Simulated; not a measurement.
Species: Np17+. Configuration: [Xe] 4f14 5d8. All-electron calculation, scalar-relativistic Kohn-Sham, BLYP, spin-polarised, spherical densities, finite nucleus; open shells are filled with parallel spins first (spin-orbit coupling, left out, can overturn this in heavy ions); Fermi nuclear charge, rms radius 5.7436 fm. Program: a radial shooting solver on a logarithmic mesh with Libxc functionals.

Unscreened Slater integrals over Kohn-Sham orbitals (eV). They are taken over the spin-up orbitals. Empty in this configuration: 6s.

integral    value
F0(5d,5d)  30.514
F2(5d,5d)  16.312
F4(5d,5d)  11.229
F0(5d,5p)  32.180
F2(5d,5p)  17.041
G1(5d,5p)  21.350
G3(5d,5p)  13.573
F0(5d,5s)  33.473
G2(5d,5s)  15.237
F0(5d,6s)  23.467
G2(5d,6s)  4.0938
F0(5p,5p)  34.266
F2(5p,5p)  18.550
F0(5p,5s)  35.943
G1(5p,5s)  23.900
F0(5p,6s)  24.087
G1(5p,6s)  2.5024
F0(5s,5s)  38.026
F0(5s,6s)  24.585
G0(5s,6s)  1.5869
F0(6s,6s)  20.453

Derived for the open shells (J is the average intra-shell exchange parameter used in DFT+U). 5d: Racah B = F2/49 - 5 F4/441 = 0.2056 eV, C = 35 F4/441 = 0.8912 eV, C/B = 4.34, F4/F2 = 0.688, J = (F2 + F4)/14 = 1.967 eV.

Timing: the run behind this needed 0.31 s (wall time) on one thread (processor not recorded).
